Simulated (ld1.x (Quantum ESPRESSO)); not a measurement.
**PBEsol RRKJ dataset for holmium (Ho), scalar-relativistic all-electron reference.**

- Element: Ho
- Generator: ld1.x (Quantum ESPRESSO) 7.5
- Type: norm-conserving RRKJ (Kleinman–Bylander form)
- Functional: PBEsol
- Relativity: scalar-relativistic
- Frozen core: [Kr] 4d10
- Valence charge: 21
- Reference configuration: 4f11 5s2 5p6 5d0 6s2 6p0
- Partial waves: 5s (bound): rc 1.45 bohr; 5p (bound): rc 2.55 bohr; 5d (bound, empty): rc 3.45 bohr; 4f (bound): rc 1.10 bohr
- Local potential: all-electron potential smoothed inside 1.85 bohr (lloc = -2)
- Core correction: none
- rho0: 0.01

Occupied shells without a wave of their own: 6s. They enter only through the test configuration that unscreens the potential.

All-electron outer shells of the reference configuration (PBEsol, scalar-relativistic, ld1.x):

```
shell  level (eV)  outermost node (bohr)  outermost maximum (bohr)
   4p     -302.67                   0.27                      0.51
   4d     -159.03                   0.25                      0.53
   5s      -50.42                   0.61                      1.13
   5p      -25.90                   0.66                      1.29
   6s       -3.81                   1.54                      3.43
   4f       -3.19                      –                      0.53
   6p       -1.13                   1.90                      4.75
   5d       -1.06                   0.75                      2.11
```

(1) Does the generator finish with these settings?

## Answers

(1) No. ld1.x (Quantum ESPRESSO) 7.5 stopped with "run_pseudo: Errors in PS-KS equation": the pseudo-atom solver did not find the valence states with the expected number of nodes, which is the usual sign of a ghost state. Before that it printed "Warning: n=2, l=0 expected 1 nodes, found 2".

The run behind this lasted 0.97 s of wall time on one thread (processor not recorded).
